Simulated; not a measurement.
Q: The mean radii <r> (bohr) of the occupied orbitals of an atom or ion are listed with their occupations. Calculated with a radial shooting solver on a logarithmic mesh with Libxc functionals: scalar-relativistic Kohn-Sham, PBE, spin-polarised, spherical densities, finite nucleus; Fermi nuclear charge, rms radius of each element as measured or else 0.836 A^(1/3) + 0.57 fm.

orbital  occ.      <r>
1s up       1  0.01554
1s down     1  0.01554
2s up       1  0.06539
2s down     1  0.06539
2p up       3  0.05968
2p down     3  0.05968
3s up       1   0.1687
3s down     1   0.1687
3p up       3   0.1711
3p down     3   0.1711
3d up       5   0.1551
3d down     5   0.1551
4s up       1   0.3701
4s down     1   0.3701
4p up       3   0.3954
4p down     3   0.3954
4d up       5   0.4143
4d down     5   0.4143
4f up       7   0.4290
4f down     7   0.4290
5s up       1   0.8095
5s down     1   0.8096
5p up       3   0.9210
5p down     3   0.9206
5d up       5    1.178
5d down     5    1.172
6s up       1    2.063
6s down     1    2.048
6p up       3    2.799
6p down     1    2.856

Name the element and its charge. Open shells, if any, are filled with parallel spins first.

A: Z = 84, polonium, charge 0: Po in [Hg] 6p4. The 1s radius gives Z: for a bare nucleus <r> = (2 gamma + 1)/(2Z) with gamma = sqrt(1 - (Z/c)^2), 0.01536 bohr for Z = 84, and screening makes it slightly larger (0.01554 here). The occupations add up to 84, and the charge is Z minus that.

The calculation behind this took 0.4 s of wall time on one thread (processor not recorded).
